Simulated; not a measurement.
The rhenium ion Re+, configuration [Kr] 4d10 4f14 5s2 5p5.75 5d5 6s1 6p0.25 (fractional occupations, a model configuration).

Method: scalar-relativistic Kohn-Sham, PBEsol, spin-unpolarised, spherical densities, finite nucleus; Fermi nuclear charge, rms radius 5.3698 fm; computed with a radial shooting solver on a logarithmic mesh with Libxc functionals.

Energy parts (eV):
| part | energy |
|---|---|
| total | -453989.47 |
| kinetic | 501454.21 |
| electron-nucleus | -1123071.99 |
| Hartree | 176477.45 |
| exchange-correlation | -8849.14 |

Orbitals (lengths in bohr, moments of r in powers of bohr; r(90%) holds 90 % of the orbital's charge):
| orbital | occ. | eigenvalue (eV) | r(90%) |
|---|---|---|---|
| 1s | 2 | -71620.11 | 0.0329 |
| 2s | 2 | -12426.73 | 0.118 |
| 2p | 6 | -10850.22 | 0.111 |
| 3s | 2 | -2884.233 | 0.290 |
| 3p | 6 | -2419.151 | 0.296 |
| 3d | 10 | -1890.790 | 0.278 |
| 4s | 2 | -609.1677 | 0.633 |
| 4p | 6 | -456.5416 | 0.681 |
| 4d | 10 | -264.8225 | 0.749 |
| 4f | 14 | -51.9629 | 0.954 |
| 5s | 2 | -94.6826 | 1.48 |
| 5p | 5.75 | -56.3559 | 1.76 |
| 5d | 5 | -14.0561 | 2.84 |
| 6s | 1 | -13.2973 | 4.10 |
| 6p | 0.25 | -7.3262 | 5.51 |

The highest occupied level is 6p at -7.326 eV. The electron density at the nucleus is 1.647e+06 e/bohr^3 (large components only). The density falls to 0.001 e/bohr^3 at r = 4.32 bohr.

The calculation behind this needed 0.22 s on one thread (processor not recorded).
